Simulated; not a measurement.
The numbers below are computed, except where a source is named.
Species: Fr III. Configuration: [Hg] 6p5. Level of theory: scalar-relativistic Kohn-Sham, LDA (Slater exchange, Perdew-Wang correlation), spin-polarised, spherical densities, finite nucleus; open shells are filled with parallel spins first (spin-orbit coupling, left out, can overturn this in heavy ions); Fermi nuclear charge, rms radius 5.6951 fm (a radial shooting solver on a logarithmic mesh with Libxc functionals).

X-ray form factor f0, the Fourier transform of the density (f0(0) = 85):

sin(theta)/lambda (1/angstrom),f0 (electrons)
0.05,83.977
0.1,81.192
0.15,77.322
0.2,73.072
0.25,68.914
0.3,65.051
0.4,58.244
0.5,52.376
0.6,47.259
0.8,39.039
1,32.838
1.25,26.763
1.5,22.060
2,16.291

The calculation behind this took 0.32 s on one thread (processor not recorded).
